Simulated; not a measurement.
Question: Species: Rf3+. Configuration: [Rn] 5f13.5 7s1.5 (fractional occupations, a model configuration). All-electron calculation, Dirac Kohn-Sham, PBEsol, spin-unpolarised, spherical densities, point nucleus; open shells fill j = l - 1/2 first. Program: a radial shooting solver on a logarithmic mesh with Libxc functionals.

Spin-orbit splittings of the eigenvalues, e(l+1/2) - e(l-1/2), with zeta = 2 splitting/(2l+1) and mean radii in bohr:

| shell | occ. | splitting (eV) | zeta (eV) | <r> j=l-1/2 | <r> j=l+1/2 |
|---|---|---|---|---|---|
| 2p | 6 | 7207 | 4804 | 0.03660 | 0.04864 |
| 3p | 6 | 1713 | 1142 | 0.1130 | 0.1345 |
| 3d | 10 | 317.3 | 126.9 | 0.1151 | 0.1211 |
| 4p | 6 | 473.4 | 315.6 | 0.2575 | 0.2978 |
| 4d | 10 | ? | ? | 0.2904 | 0.3017 |
| 4f | 14 | 23.20 | 6.628 | 0.2827 | 0.2880 |
| 5p | 6 | 127.2 | 84.81 | 0.5386 | 0.6221 |
| 5d | 10 | 18.54 | 7.414 | 0.6725 | 0.7000 |
| 5f | 13.5 | 3.064 | 0.8753 | 0.9121 | 0.9382 |
| 6p | 6 | 21.62 | 14.42 | 1.241 | 1.487 |

Estimate the 4d splitting.

Answer: 81.63 eV (zeta = 32.65 eV).

Time and hardware: the run behind this took 0.21 s on one thread (processor not recorded).
